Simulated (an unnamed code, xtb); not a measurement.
## C5H3N2−: which of two isomers lies lower

Structure I: `C=C[C-](C#N)C#N`, a singlet. Structure II: `N#Cc1ccc[n-]1`, a singlet. Both are isolated ions in the gas phase, relaxed with PBE-D3(BJ)/def2-SVPD; the shapes shown needn't be the lowest conformers.

I (Å):

```xyz
10

C    -2.0650   -1.4872   -1.0735
C    -1.7736   -0.1992   -0.7270
C    -0.4926    0.4807   -0.7630
C     0.6713   -0.1930   -1.2006
C    -0.3895    1.8318   -0.3595
N     1.6157   -0.8006   -1.5749
N    -0.3312    2.9642   -0.0159
H    -1.2904   -2.1769   -1.4401
H    -3.0928   -1.8661   -0.9924
H    -2.6009    0.4368   -0.3670
```

II (Å):

```csv
atom,x (Å),y (Å),z (Å)
C,-2.1102,0.6423,-2.6423
C,-1.3782,0.2882,-1.4787
C,-1.0793,-1.0376,-1.0457
C,-0.3406,-0.8806,0.1465
C,-0.2430,0.5228,0.3532
N,-2.7235,0.9013,-3.6185
N,-0.8619,1.2350,-0.6156
H,-1.3713,-1.9690,-1.5479
H,0.0716,-1.6785,0.7804
H,0.2636,1.0371,1.1855
```

Energies in hartree; the thermal terms are from GFN2-xTB frequencies at re-optimised GFN2-xTB minima (ideal gas, soft modes damped towards free rotors, one conformer each, 298.15 K, 1 atm) and include the zero-point energy:

|  | I | II |
| --- | --- | --- |
| E, CCSD(T)/def2-SVPD | −300.831574 | −300.847524 |
| E, MP2/def2-SVPD | −300.759895 | −300.783069 |
| E, MP2/def2-TZVPPD | −301.259159 | −301.282659 |
| zero-point energy | 0.063552 | 0.066262 |
| H(298 K) − E | 0.071514 | 0.072657 |
| G(298 K) − E | 0.032401 | 0.037024 |

Problem. Correct the CCSD(T) difference for the basis set by the MP2 change, then work out ΔE, ΔE₀, ΔH and ΔG for I → II in kcal/mol (1 Eh = 627.51 kcal/mol) and the equilibrium ratio [II]/[I].

Solution. 1. Differences II − I: CCSD(T) −0.015950, MP2 in the small set −0.023174, MP2 in the large set −0.023500 Eh.
2. ΔE = −0.015950 + (−0.023500 − (−0.023174)) = −0.016276 Eh = −10.21 kcal/mol.
3. ΔE₀ = ΔE + ΔZPE = −0.016276 + (+0.002710) Eh = −8.51 kcal/mol.
4. ΔH = ΔE + (+0.001143) Eh = −9.50 kcal/mol.
5. ΔG = ΔE + (+0.004623) Eh = −7.31 kcal/mol, so ΔS = (ΔH − ΔG)/T = −30.6 J/(mol K).
6. kT = 0.9442 mEh, so K = [II]/[I] = exp(−ΔG/kT) = exp(+12.34) ≈ 2.3 × 10^5.

Structure II is favoured at this temperature. An error of 1 kcal/mol in ΔG would change K by a factor of 5.4. Mirror images and further conformers aren't counted.

As drawn, II has 3 C∷C, 2 C∷N in place of 1 C=C, 2 C–C, 1 C≡N (∷ is an aromatic bond). Structure I has no ring, II a 5-membered ring (with an aromatic ring).

Other levels gave ΔE = −28.8 (GFN2-xTB); −22.9 (HF/STO-3G, GFN2-xTB geometries); −16.4 (r2SCAN-D4/def2-SVPD, GFN2-xTB geometries); −15.9 (PBE-D3(BJ)/def2-SVPD); −5.2 (HF/def2-SVPD); −14.5 (MP2/def2-SVPD); −10.0 (CCSD(T)/def2-SVPD) kcal/mol. The correlated steps freeze 7 core orbitals. Programs: unnamed code, xtb 6.7.1.

Wall time of the runs with 10 atoms in the input: unnamed code (10 runs), 0.14 to 45 s each. They ran on 4 threads of Arm Neoverse V1. The hosts were shared, so the times are rough. The unnamed code was a development build.
